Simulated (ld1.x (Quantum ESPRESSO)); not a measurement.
Logarithmic derivatives: As (Z = 33), TM

```json
{
  "Element": "As (Z = 33)",
  "Generator": "ld1.x (Quantum ESPRESSO) 7.5",
  "Type": "norm-conserving Troullier–Martins (Kleinman–Bylander form)",
  "Functional": "PBE",
  "Relativity": "scalar-relativistic",
  "Frozen core": "[Ar]",
  "Valence charge": "15",
  "Reference configuration": "3d10 4s2 4p2 (charge +1)",
  "Partial waves": "4s (bound): rc 1.40 bohr; 4p (bound): rc 2.05 bohr; 3d (bound): rc 1.05 bohr; 4f channel at 0.3 Ry: rc 1.90 bohr",
  "Local potential": "all-electron potential smoothed inside 1.60 bohr (lloc = -2)",
  "Core correction": "a·sin(br)/r model core inside 0.85 bohr"
}
```

The phase is arctan(r·u′/u) with u = r·R(r), unwrapped; energies in Ry, scanned from -6 to 5 Ry. A pole is an energy at which the radial function vanishes at the test radius. The pseudo phase is shifted by a multiple of π to meet the all-electron one at the reference energy, and phase errors are pseudo minus all-electron; the curves can meet again beyond the range given. Levels narrower than the energy grid can be missing from the lists of poles.

| channel | radius (bohr) | reference energy (Ry) | poles, all-electron | poles, pseudo | unbroken range about the reference energy with phases within 0.05 rad | phase error 1 Ry above the reference energy (rad) |
| --- | --- | --- | --- | --- | --- | --- |
| s | 2.25 | -1.72 | -0.27 | -0.30 | below 1.8 | -0.003 |
| p | 2.25 | -0.98 | 1.11 | 1.04 | below 2.9 | -0.004 |
| d | 2.25 | -3.70 | -3.67, 3.52 | -3.67, 4.35 | below -0.4 | +0.003 |
| f | 2.25 | 0.30 | none | none | the whole range | +0.000 |

Phases in the f channel:

```csv
E (Ry),all-electron,pseudo
-6.00,1.401,1.401
-5.74,1.397,1.397
-5.48,1.394,1.394
-5.22,1.390,1.390
-4.96,1.386,1.386
-4.70,1.382,1.382
-4.44,1.378,1.378
-4.18,1.373,1.373
-3.92,1.368,1.368
-3.66,1.363,1.363
-3.40,1.357,1.357
-3.14,1.350,1.350
-2.88,1.343,1.343
-2.62,1.335,1.335
-2.36,1.327,1.327
-2.10,1.317,1.317
-1.84,1.307,1.307
-1.58,1.295,1.295
-1.32,1.281,1.281
-1.06,1.266,1.266
-0.80,1.248,1.248
-0.54,1.227,1.227
-0.28,1.202,1.202
-0.02,1.171,1.171
0.24,1.133,1.133
0.50,1.085,1.085
0.76,1.021,1.021
1.02,0.934,0.934
1.28,0.809,0.809
1.54,0.623,0.624
1.80,0.341,0.343
2.06,-0.049,-0.045
2.32,-0.468,-0.462
2.58,-0.798,-0.793
2.84,-1.022,-1.017
3.10,-1.170,-1.166
3.36,-1.273,-1.268
3.62,-1.347,-1.343
3.88,-1.404,-1.400
4.14,-1.449,-1.444
4.40,-1.486,-1.481
4.66,-1.518,-1.512
4.92,-1.545,-1.539
```

The calculation behind this needed 2.7 s of wall time on one thread (processor not recorded).
